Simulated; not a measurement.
Reactions of `[NH2][Mo](=[O])(=[O])[OH]`.

Isolated molecules relaxed with PBE0-D4/def2-TZVP; ΔE leaves out vibrations. CCSD(T)/CBS is the MP2 limit (def2-TZVPP, def2-QZVPP) plus CCSD(T) − MP2 in def2-TZVPP, frozen cores. This one scheme is used for every species. Functionals use def2-TZVPP. Elements past krypton have def2 core potentials. For Mo, Se outer-core shells are correlated without core-valence functions, which leaves a few kJ/mol of doubt a bond. Scalar relativity is left out up to krypton. One conformer a species, not always the lowest.

```json
{"reaction": "`[NH2][Mo](=[O])(=[O])[OH]` + CH₄ → `[CH3][Mo](=[O])(=[O])[OH]` + NH₃", "CCSD(T)/def2-SVP (kJ/mol)": "87", "B97M-V (kJ/mol)": "83", "PBE0-D4 (kJ/mol)": "78", "revPBE-D4 (kJ/mol)": "82"}
{"reaction": "`[NH2][Mo](=[O])(=[O])[OH]` + NH₃ → `[NH2][Mo]([NH2])(=[O])=[O]` + H₂O", "CCSD(T)/def2-SVP (kJ/mol)": "31", "B97M-V (kJ/mol)": "40", "PBE0-D4 (kJ/mol)": "30", "revPBE-D4 (kJ/mol)": "31"}
{"reaction": "`[NH2][Mo](=[O])(=[O])[OH]` + `FC(Cl)=[Se]` → `[O]=[Mo](=[O])([OH])[F]` + `NC(Cl)=[Se]`", "CCSD(T)/def2-SVP (kJ/mol)": "-131", "B97M-V (kJ/mol)": "-140", "PBE0-D4 (kJ/mol)": "-138", "revPBE-D4 (kJ/mol)": "-135"}
{"reaction": "`[NH2][Mo](=[O])(=[O])[OH]` + HCl → `[O]=[Mo](=[O])([OH])[Cl]` + NH₃", "CCSD(T)/def2-SVP (kJ/mol)": "-53", "B97M-V (kJ/mol)": "-68", "PBE0-D4 (kJ/mol)": "-60", "revPBE-D4 (kJ/mol)": "-60"}
```

Q: Give the CCSD(T)/CBS values in the same order. (An estimate is asked.)

A: The calculation gave: 73, 27, -131, -62 kJ/mol.

Largest T1 diagnostic: 0.025, for `[CH3][Mo](=[O])(=[O])[OH]`.

Wall-clock times of runs on species here (2 to 9 atoms): revPBE-D4/def2-TZVPP single point (11 runs), 0.2 to 2.6 s each; PBE0-D4/def2-TZVP vibrational analysis (11 runs), 0.8 to 98 s each. They ran on 2 to 4 threads of various AMD EPYC, Arm Neoverse and Intel Xeon processors (where recorded). Some hosts were shared, so the times are rough. The program was a development build.
